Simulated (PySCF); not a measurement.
**Deuteron quadrupole couplings in `CCc1ccc(F)o1`**

Species: C6H7FO.
Structure used (GFN2-xTB), in Å, numbered top down from 1:
```xyz
15
C6H7FO angstrom
C     -2.001    0.330    1.014
C     -1.174    0.781   -0.193
C      0.184    0.168   -0.177
C      0.683   -0.957   -0.759
C      2.042   -1.067   -0.355
C      2.242    0.008    0.444
F      3.324    0.415    1.099
O      1.149    0.766    0.571
H     -1.506    0.616    1.938
H     -2.123   -0.750    1.006
H     -2.984    0.794    0.990
H     -1.678    0.491   -1.116
H     -1.070    1.867   -0.176
H      0.156   -1.632   -1.401
H      2.751   -1.822   -0.619
```

Level: PBE0/pcSseg-1 (PySCF, non-relativistic); Q(2H) = 0.00286 b; rigid geometry, the same for H and D, with no vibrational averaging.

Question: Rank these positions by the coupling χzz of a deuteron there, largest first.
A. H15 (aromatic hydrogen)
B. H9 (methyl hydrogen)
C. H12 (methylene hydrogen)

Answer: A (238 kHz), B (211 kHz), C (205 kHz).

Tabulate Vzz, the asymmetry η and χzz = 234.96 MHz × Q × Vzz for every hydrogen position.

| atom | bonded to | bond length (Å) | Vzz (au) | η | χzz (kHz) |
| --- | --- | --- | --- | --- | --- |
| H9 | C1 | 1.087 | 0.3140 | 0.03 | 211 |
| H10 | C1 | 1.087 | 0.3139 | 0.03 | 211 |
| H11 | C1 | 1.087 | 0.3166 | 0.02 | 213 |
| H12 | C2 | 1.090 | 0.3051 | 0.03 | 205 |
| H13 | C2 | 1.091 | 0.3027 | 0.02 | 203 |
| H14 | C4 | 1.070 | 0.3513 | 0.07 | 236 |
| H15 | C5 | 1.069 | 0.3539 | 0.08 | 238 |

How does χzz go with the bond length over the 7 C–H bonds?

A straight-line fit has a slope of -15.1 kHz for each 0.01 Å, with a correlation coefficient of -1.00, over lengths from 1.069 to 1.091 Å. The longer bonds have the smaller couplings here.

Give the 2H NMR doublet splittings at H9 for a magnetic field along the z, y and x axes of the gradient: 3χ/2, 3χ(1 + η)/4, 3χ(1 − η)/4.

With |χ| = 211.0 kHz and η = 0.026: 316, 162 and 154 kHz, to first order and without motion.

One conformer (not necessarily the lowest) at the GFN2-xTB geometry, without solvent, vibrations or thermal averaging. GFN2-xTB bond lengths can be off by several hundredths of an ångström, more for odd bonds, and the gradients follow them. With a basis this small, the couplings can be 20 % off.

The PBE0/pcSseg-1 NMR shielding run behind this (15 atoms in its input) took 24 s on one thread of Intel Xeon Platinum 8488C, with a peak memory of 0.76 GiB. The host was shared with other jobs.
